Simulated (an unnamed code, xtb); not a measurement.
## Two isomers of C3H9FGeSi

Structure I is `[CH3][Ge]1([F])[CH2][SiH2][CH2]1`, a singlet and structure II is `C=C[SiH2][CH2][GeH2][F]`, a singlet. Both are isolated molecules in the gas phase, relaxed with PBE-D3(BJ)/def2-SVP, each in the lowest conformer that the search found.

Estimate E(II) − E(I) at the level CCSD(T)/def2-SVP + ΔMP2/def2-TZVPP.

Calculated at CCSD(T)/def2-SVP + ΔMP2/def2-TZVPP: E(II) − E(I) = +96.6 kJ/mol, so structure I lies lower.

The same difference at several levels:

| level | geometry | E(II) − E(I) (kJ/mol) | departure from the last row (kJ/mol) | job, with rough time for the two |
| --- | --- | --- | --- | --- |
| PBE-D3(BJ)/def2-SVP | PBE-D3(BJ)/def2-SVP | +103.0 | +6.4 | optimisation, 67 s |
| HF/def2-SVP | PBE-D3(BJ)/def2-SVP | +63.0 | −33.6 | part of the CCSD(T) run |
| MP2/def2-SVP | PBE-D3(BJ)/def2-SVP | +91.9 | −4.8 | part of the CCSD(T) run |
| CCSD(T)/def2-SVP | PBE-D3(BJ)/def2-SVP | +75.5 | −21.1 | single point |
| CCSD(T)/def2-SVP + ΔMP2/def2-TZVPP | PBE-D3(BJ)/def2-SVP | +96.6 |  | single point, 2.1 min |

As drawn, II has 1 C=C, 2 Ge–H in place of 2 C–Ge, 2 C–H. Structure I has a 4-membered ring, II no ring.

The levels shown agree on the order. The largest departure from CCSD(T)/def2-SVP + ΔMP2/def2-TZVPP is that of HF/def2-SVP, 33.6 kJ/mol. Levels run at GFN2-xTB geometries aren't shown. The last row adds to CCSD(T) the change of the MP2 difference between the two basis sets, here +21.1 kJ/mol, a large step that makes the value less sure.

With thermal terms from frequencies at re-optimised GFN2-xTB minima (ideal gas, soft modes damped towards free rotors, one conformer each, 298.15 K, 1 atm): on the last row, ΔE + ΔZPE = +82.1, ΔH = +83.0, ΔG = +78.1 kJ/mol.

The correlated steps freeze 18 core orbitals; the filled d shell of Ge is correlated, in a basis made for valence electrons. Run with the unnamed code, xtb 6.7.1; the last row on 4 threads of Arm Neoverse V1 on a shared host.

Wall-clock times with 15 atoms in the input: unnamed code (10 runs), 0.26 to 48 s each. They ran on 4 threads of Arm Neoverse V1. The machines were shared, and the unnamed code was a development build.
